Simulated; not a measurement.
Species: Er XI. Configuration: [Kr] 4d10 4f6 5s2 5p4 (not the ground configuration).

All-electron calculation, scalar-relativistic Kohn-Sham, PBE, spin-polarised, spherical densities, finite nucleus; open shells are filled with parallel spins first (spin-orbit coupling, left out, can overturn this in heavy ions); Fermi nuclear charge, rms radius 5.2516 fm. Program: a radial shooting solver on a logarithmic mesh with Libxc functionals.

Energy parts (eV):
total: -355232.95
kinetic: 385167.22
electron-nucleus: -859619.43
Hartree: 126561.03
exchange-correlation: -7341.77

Orbitals (lengths in bohr, moments of r in powers of bohr):
\begin{tabular}{lrrrrr}
orbital & occ. & eigenvalue (eV) & <r^2> & <r^4> & <1/r> \\ \hline
1s up & 1 & -57571.72 & 0.0005680 & 8.645e-07 & 77.54 \\
1s down & 1 & -57571.46 & 0.0005680 & 8.645e-07 & 77.54 \\
2s up & 1 & -9850.427 & 0.008839 & 0.0001345 & 18.05 \\
2s down & 1 & -9850.202 & 0.008839 & 0.0001345 & 18.05 \\
2p up & 3 & -8737.504 & 0.007191 & 0.0001023 & 16.67 \\
2p down & 3 & -8737.221 & 0.007190 & 0.0001023 & 16.67 \\
3s up & 1 & -2379.643 & 0.05809 & 0.005083 & 6.653 \\
3s down & 1 & -2375.823 & 0.05797 & 0.005062 & 6.661 \\
3p up & 3 & -2041.023 & 0.05848 & 0.005370 & 6.215 \\
3p down & 3 & -2037.183 & 0.05834 & 0.005343 & 6.223 \\
3d up & 5 & -1616.265 & 0.04883 & 0.004219 & 5.889 \\
3d down & 5 & -1613.292 & 0.04866 & 0.004188 & 5.897 \\
4s up & 1 & -639.5895 & 0.2837 & 0.1159 & 2.852 \\
4s down & 1 & -632.0450 & 0.2841 & 0.1162 & 2.848 \\
4p up & 3 & -526.3157 & 0.3175 & 0.1486 & 2.625 \\
4p down & 3 & -518.9354 & 0.3180 & 0.1491 & 2.620 \\
4d up & 5 & -374.4430 & 0.3638 & 0.2079 & 2.354 \\
4d down & 5 & -367.1436 & 0.3648 & 0.2093 & 2.348 \\
5s up & 1 & -220.6552 & 1.284 & 2.285 & 1.259 \\
5s down & 1 & -214.9961 & 1.304 & 2.364 & 1.248 \\
4f up & 6 & -205.5754 & 0.4530 & 0.3893 & 1.974 \\
4f down & 0 & -198.1017 & 0.4597 & 0.4045 & 1.966 \\
5p up & 3 & -185.8073 & 1.535 & 3.294 & 1.137 \\
5p down & 1 & -180.6671 & 1.569 & 3.450 & 1.123 \\
\end{tabular}

The highest occupied level is 5p down at -180.67 eV. The configuration is held as typed, so some empty levels lie below it. The density falls to 0.001 e/bohr^3 at r = 2.42 bohr. Summed over all electrons, <r^2> = 18.61 bohr^2, which gives a Langevin (diamagnetic) susceptibility term of -14.7 x 10^-6 cm^3/mol. The electron density at the nucleus is 9.202e+05 e/bohr^3 (large components only). The spin density at the nucleus is -6.13 e/bohr^3 (1s -2.32, 2s -1.29, 3s -26.40, 4s 11.01, 5s 12.86).

The run behind this needed 0.26 s of wall time on one thread (processor not recorded).
